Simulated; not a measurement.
Consider the homolysis of the Si–Si bond: `C[SiH](Cl)[SiH2]F` → `C[SiH]Cl`• + `F[SiH2]`•.

Isolated molecules relaxed with PBE0-D4/def2-TZVP; ΔE leaves out vibrations. CCSD(T)/CBS adds triple-zeta CCSD(T) − MP2 to the extrapolated MP2 energy (def2 sets, frozen cores). This one scheme is used for every species. Functionals use def2-TZVPP. HSE06 is defined as in plane-wave codes. No spin–orbit coupling; open shells (•) take unrestricted orbitals. Each species was taken in one conformer, which may not be the lowest.

```json
{"level": "revPBE-D4", "ΔE (kJ/mol)": "307.5", "difference from CCSD(T)/CBS": "-31.4"}
{"level": "PBE0-D4", "ΔE (kJ/mol)": "321.6", "difference from CCSD(T)/CBS": "-17.3"}
{"level": "HSE06-D4", "ΔE (kJ/mol)": "321.4", "difference from CCSD(T)/CBS": "-17.5"}
{"level": "ωB97X-V", "ΔE (kJ/mol)": "340.6", "difference from CCSD(T)/CBS": "1.7"}
{"level": "B2PLYP", "ΔE (kJ/mol)": "315.0", "difference from CCSD(T)/CBS": "-23.9"}
{"level": "PBE-QIDH", "ΔE (kJ/mol)": "326.2", "difference from CCSD(T)/CBS": "-12.7"}
{"level": "BLYP", "ΔE (kJ/mol)": "289.7", "difference from CCSD(T)/CBS": "-49.2"}
{"level": "LC-ωPBE", "ΔE (kJ/mol)": "315.4", "difference from CCSD(T)/CBS": "-23.5"}
{"level": "RPA@PBE/def2-TZVPP", "ΔE (kJ/mol)": "311.9", "difference from CCSD(T)/CBS": "-27.0"}
{"level": "MP2/CBS(def2)", "ΔE (kJ/mol)": "338.7", "difference from CCSD(T)/CBS": "-0.2"}
{"level": "CCSD(T)/CBS", "ΔE (kJ/mol)": "338.9", "difference from CCSD(T)/CBS": "0"}
```

Problem. What do rigid-rotor, harmonic-oscillator terms from PBE0-D4/def2-TZVP frequencies (298.15 K, 1 bar) make of the CCSD(T)/CBS value? (An estimate is asked.)

Solution. The calculation gave: ΔZPE = -10.9 kJ/mol, ΔH = +329.5 kJ/mol, ΔS = 168 J/(mol·K), ΔG = +279.3 kJ/mol. Open shells count their whole term as degenerate. Modes under 50 cm⁻¹ make the entropy rough.

Largest T1 diagnostic among the species: 0.014.

From PBE to PBE0 (25 % exact exchange), in def2-TZVPP and without D4, ΔE moves by +6.1 kJ/mol. In def2-TZVPP, CCSD(T) changes the Hartree–Fock value by +85.5 kJ/mol (the triples alone add +5.6 kJ/mol) and MP2 by +85.2 kJ/mol; breaking electron pairs costs correlation energy, which Hartree–Fock lacks. The D4 term adds +14.7 kJ/mol with B3LYP and +8.3 kJ/mol with PBE0; it sums over pairs of atoms, weighted by their polarisabilities, and B3LYP, whose exchange is more repulsive, gets the larger term.

CCSD(T)/CBS has its own doubt, a few kJ/mol and more with outer-core shells, so smaller differences from it don't rank the levels.

B3LYP here is the variant with VWN-RPA as its local correlation; programs differ in this.

Wall-clock times of runs on species here (4 to 11 atoms): revPBE-D4/def2-TZVPP single point (3 runs), 2.7 to 2.9 s each; LC-wPBE/def2-TZVPP single point (2 runs), 2.3 to 3.7 s each; PBE0-D4/def2-TZVPP single point (3 runs), 3 to 4.8 s each; wB97X-V/def2-TZVPP single point (3 runs), 3.6 to 12 s each; PBE0-D4/def2-TZVP relaxation (3 runs), 10 to 37 s each; PBE0-D4/def2-TZVP vibrational analysis (3 runs), 20 s to 3.8 min each. They ran on 2 to 4 threads of AMD EPYC 7R13 or Arm Neoverse V1 (where recorded). Some hosts were shared, so the times are rough. The program was a development build.
